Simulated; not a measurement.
(1) Predict a relaxed structure of Cu(AsH3)Ph (C6H8AsCu), charge 0, singlet, at r2SCAN-D4/def2-SVP.

## Answers

(1) 
Cartesian coordinates in Å:
```
Cu -1.1961 0.2097 -1.2406
As -2.8251 0.5266 -2.8191
H -2.4798 0.9080 -4.2421
H -3.8779 1.5929 -2.6082
H -3.7838 -0.5905 -3.1689
C 0.1240 -0.0334 0.0934
C 1.3083 0.7370 0.1200
C 2.2843 0.5689 1.1096
C 2.1064 -0.3862 2.1154
C 0.9464 -1.1671 2.1184
C -0.0224 -0.9896 1.1235
H 1.4842 1.4975 -0.6509
H 3.1887 1.1874 1.0961
H 2.8667 -0.5212 2.8915
H 0.7949 -1.9189 2.9010
H -0.9188 -1.6211 1.1609
```
The metal has 2 neighbours: As 2.29 Å, C 1.89 Å. This is one stationary point.

The restricted singlet is unstable towards broken spin symmetry in Hartree–Fock (as tested in another run); at r2SCAN-D4/def2-SVP this wasn't settled.

Cost: the r2SCAN-D4/def2-SVP relaxation behind this (16 atoms in its input) took 18 s of wall time on one NVIDIA H100 GPU, with 2 threads of AMD EPYC 7R13. The host and GPU were shared, so the time is rough. The program was a development build.
